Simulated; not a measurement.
Reactions of CH9AlOSi2 (`[CH3][Al]([SiH3])[O][SiH3]`).

Isolated molecules relaxed with PBE0-D4/def2-TZVP; ΔE leaves out vibrations. CCSD(T)/CBS adds triple-zeta CCSD(T) − MP2 to the extrapolated MP2 energy (def2 sets, frozen cores). For Ge, Mg outer-core shells are correlated without core-valence functions, which leaves a few kJ/mol of doubt a bond. Scalar relativity is left out up to krypton. One conformer a species, not always the lowest.

(1) Order these by ΔE at CCSD(T)/CBS, lowest first. (An estimate is asked.)
A. `[CH3][Al]([SiH3])[O][SiH3]` + `[CH2]1[S][GeH2]1` → `[CH3][AlH][O][SiH3]` + `[SiH3][CH]1[S][GeH2]1`
B. `[CH3][Al]([SiH3])[O][SiH3]` + `[OH][Mg][Cl]` → `[SiH3][O][Mg][Cl]` + `[CH3][AlH][O][SiH3]`
C. `[CH3][Al]([SiH3])[O][SiH3]` + `CCCl` → `[CH3][Al]([SiH3])[Cl]` + `CCO[SiH3]`

Largest T1 diagnostic: 0.012, for `[SiH3][CH]1[S][GeH2]1`.

Answers

(1) B (-113.5 kJ/mol), A (-6.0 kJ/mol), C (+19.1 kJ/mol).

Wall-clock times of runs on species here: PBE0-D4/def2-TZVP vibrational analysis (8 runs), 8.5 s to 3.6 min each. They ran on 2 to 4 threads of AMD EPYC 7B13 or Arm Neoverse V1 (where recorded). Some shared hosts; development build.
